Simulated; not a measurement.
Results at the PBE0-D4/def2-TZVP geometry: LUMO energy (ωB97M-V/def2-TZVPP) 0.01 eV; HOMO–LUMO gap (PBE/def2-TZVPP) 4.04 eV; HOMO–LUMO gap (PBE0/def2-TZVPP) 5.88 eV.

Each molecule was computed in one conformer, which needn't be the lowest.

Q: Which molecule gave them?
A. `CCSCS`
B. `B/C=C/B`
C. `[CH3][InH][CH2][SiH3]`
D. `ClC1([TeH])CC1`

A: C. The others give `B/C=C/B`: -1.09, 3.44, 5.48; `ClC1([TeH])CC1`: 0.85, 3.49, 5.38; `CCSCS`: 2.10, 4.58, 6.77.

Wall times of runs on species here: PBE0-D4/def2-TZVP vibrational analysis (2 runs), 1.9 to 2 min each. They ran on 2 to 4 threads of Arm Neoverse V1 or Intel Xeon 6975P-C. Shared hosts; development build.
